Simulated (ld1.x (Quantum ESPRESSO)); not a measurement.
Pseudopotential generation for Mo: TM, PW91, scalar-relativistic.

Input for ld1.x (Quantum ESPRESSO) 7.5:

```
&input
   title='Mo', zed=42., rel=1, dft='PW91', iswitch=3,
   config='[Kr] 4d4 5s2 5p0',
   nld=3, rlderiv=1.65, eminld=-7.0, emaxld=5.0, deld=0.02
 /
 &inputp
   pseudotype=2, tm=.true., lloc=-1, rcloc=0.85,
   nlcc=.false.,
   file_pseudopw='Mo.UPF', file_wfcaegen='ae.wfc', file_wfcncgen='nc.wfc', file_beta='beta', file_chi='chi'
 /
3
4S  1  0   2.00   0.00  1.10  1.10  0.0
4P  2  1   6.00   0.00  1.50  1.50  0.0
4D  3  2   4.00   0.00  1.30  1.30  0.0
 &test
   configts(1)='4s2 4p6 4d4 5s2 5p0'
 /
```

Command:

```bash
ld1.x < Mo.in > Mo.out
```

Output (shortened: banner, matrices, multipoles, cross overlaps and the repeated all-electron block are left out):

```
[... start of the log left out ...]
      Matching radius rcloc =   0.8500

      Local pseudo, rcloc= 0.850 Estimated cut-off energy=    33.46 Ry

      Wfc   4S  rcut= 1.091  Using Troullier-Martins method

      Wfc   4P  rcut= 1.510  Using Troullier-Martins method

      Wfc   4D  rcut= 1.300  Using Troullier-Martins method

       Warning: n=2, l=0 expected 1 nodes, found 2
       Setting wfc to zero for this iteration
       (This warning will only be printed once per wavefunction)

     ------------------- End of pseudopotential generation -------------------

     Computing logarithmic derivative in   1.65881

       Warning: n=1, l=0 expected 0 nodes, found 2
       Setting wfc to zero for this iteration
       (This warning will only be printed once per wavefunction)

       Warning: n=2, l=1 expected 0 nodes, found 1
       Setting wfc to zero for this iteration
       (This warning will only be printed once per wavefunction)

       Warning: n=3, l=2 expected 0 nodes, found 1
       Setting wfc to zero for this iteration
       (This warning will only be printed once per wavefunction)

 %%%%%%%%%%%%%%%%%%%%%%%%%%%%%%%%%%%%%%%%%%%%%%%%%%%%%%%%%%%%%%%%%%%%%%%%%%%%%%
     Error in routine run_pseudo (1):
     Errors in PS-KS equation
 %%%%%%%%%%%%%%%%%%%%%%%%%%%%%%%%%%%%%%%%%%%%%%%%%%%%%%%%%%%%%%%%%%%%%%%%%%%%%%

     stopping ...
```

The run stopped because the pseudo-atom solver did not find the valence states with the expected number of nodes, which is the usual sign of a ghost state.

The run took about 1.4 s on one core of a shared server CPU.
